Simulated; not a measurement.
# Four-centre ligand exchange

Start structure (CH$_{7}$Cl$_{2}$NSi, singlet), relaxed at PBE0-D4/def2-TZVP:

Si1  (0.239, -0.800, -1.102)
Cl2  (0.923, -2.325, 0.379)
H3  (-1.098, -1.406, -1.172)
H4  (1.405, -1.028, -1.967)
Cl5  (-0.425, 0.963, -2.299)
H6  (1.284, 0.102, 0.875)
N7  (0.521, 0.457, 0.301)
C8  (-0.688, 0.644, 1.134)
H9  (0.779, 1.341, -0.135)
H10  (-0.954, -0.318, 1.567)
H11  (-1.491, 1.002, 0.492)
H12  (-0.494, 1.367, 1.926)
(Å)

The step: SiH₂Cl₂ ([Cl][SiH2][Cl]) + CH₅N ([CH3][NH2]) → CH₆ClNSi ([CH3][NH][SiH2][Cl]) + HCl; bonds formed: Cl2–H6; dative contacts that become bonds: Si1–N7; bonds broken: Si1–Cl2, H6–N7. Program: an electronic-structure code. Basis: def2-TZVPP and def2-QZVPP. Cores are frozen in the correlated methods. Extrapolation: Hartree–Fock as exp(−7.88 √X), correlation as X^−2.97. Energies below are by CCSD(T) at an estimated basis limit (MP2 extrapolated from triple and quadruple zeta, plus CCSD(T) − MP2 in triple zeta).

**Question.** What are the electronic barrier and the energy of the step, from the start structure to the end structure? (To be estimated.)

**Answer.** Computed: Barrier 0.485 eV; step energy 0.296 eV (uphill); reverse barrier, their difference, 0.189 eV. Barrier and step energy count from the start structure, the reverse barrier from the end structure.

The saddle point: One imaginary mode of 172i cm⁻¹.
| pair | start (Å) | saddle (Å) | end (Å) |
| --- | --- | --- | --- |
| Si1–N7 | 1.90 | 1.80 | 1.73 |
| Cl2–H6 | 2.50 | 1.62 | 1.33 |
| Si1–Cl2 | 2.23 | 3.13 | 3.97 |
| H6–N7 | 1.02 | 1.21 | 1.75 |

Zero-point energy (harmonic, PBE0-D4): ZPE is 2.432 eV at the start and 2.267 eV at the saddle, so the barrier goes from 0.485 to 0.319 eV.

The T1 diagnostic stays at or below 0.010.

The step is the kind of exchange with an N–H group that builds nitride films in atomic layer and chemical vapour deposition.

Labels in which every atom is bracketed show which atoms are joined, not bond orders.

For scale, one of the runs: CCSD(T)/def2-TZVPP, 286 basis functions, launched by `dft run in.yaml --threads 8 --pin off --events-out ev --progress --plain --max-ram 19148MiB`. Hardware: 8 CPU threads of an Arm Neoverse V2, shared host. Wall time 2.6 min; peak host memory 8.2 GiB.
